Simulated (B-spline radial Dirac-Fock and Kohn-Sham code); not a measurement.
**Hs⁵⁺: scattering cross sections and density moments**

System: hassium as Hs⁵⁺ in the configuration [Rn] 5f14 6d3 (predicted ground configuration).

Input of the calculation (task.json; shells as n, l, electrons):

```json
{"items": [{
  "Z": 108,
  "q": 5,
  "cfg": [[1, 0, 2], [2, 0, 2], [2, 1, 6], [3, 0, 2], [3, 1, 6], [3, 2, 10], [4, 0, 2], [4, 1, 6], [4, 2, 10], [4, 3, 14], [5, 0, 2], [5, 1, 6], [5, 2, 10], [5, 3, 14], [6, 0, 2], [6, 1, 6], [6, 2, 3]],
  "A": 269,
  "rrms": 5.9666,
  "do": ["scatter"],
  "s": [0.0, 0.05, 0.1, 0.15, 0.2, 0.25, 0.3, 0.35, 0.4, 0.45, 0.5, 0.6, 0.7, 0.8, 0.9, 1.0, 1.1, 1.2, 1.4, 1.6, 1.8, 2.0, 2.5, 3.0, 3.5, 4.0, 5.0, 6.0],
  "pz": [0, 0.1, 0.2, 0.3, 0.4, 0.5, 0.6, 0.8, 1.0, 1.2, 1.4, 1.6, 1.8, 2.0, 2.5, 3.0, 4.0, 5.0, 7.0, 10.0, 15.0, 20.0, 30.0, 40.0, 60.0, 100.0],
  "hv_scatter": [1000, 5000, 8047.8, 10000, 20000, 30000, 100000, 500000]
}]}
```

Command: `python xray_run.py task.json out`

Model: Dirac-Fock orbitals of the configuration average with a finite nucleus. Program: a radial finite-basis atomic code.

| Item | Value |
| --- | --- |
| Sum of ⟨r⟩ | 47.62 bohr |
| Sum of ⟨r²⟩ | 43.29 bohr² |
| Sum of ⟨1/r⟩ | 1076.7 per bohr |
| Langevin diamagnetic susceptibility | -34.3 × 10⁻⁶ cm³/mol |
| Lamb shielding (α²/3)Σ⟨1/r⟩ | 19110 ppm |

Coherent scattering is the Thomson cross section weighted by f₀², without anomalous dispersion; incoherent scattering is Klein-Nishina weighted by S. The Lamb formula is the non-relativistic shielding expression. Electron correlation is left out.

```csv
hν (keV),coherent (b),incoherent (b),incoherent per electron (b)
1,6919,0.6610,0.00642
5,4969,8.021,0.0779
8.0478,3682,13.02,0.126
10,3096,15.77,0.153
20,1561,26.01,0.253
30,941.8,31.86,0.309
100,154.2,40.62,0.394
500,9.133,28.68,0.278
```

Incoherent scattering overtakes coherent scattering between 100 and 500 keV.
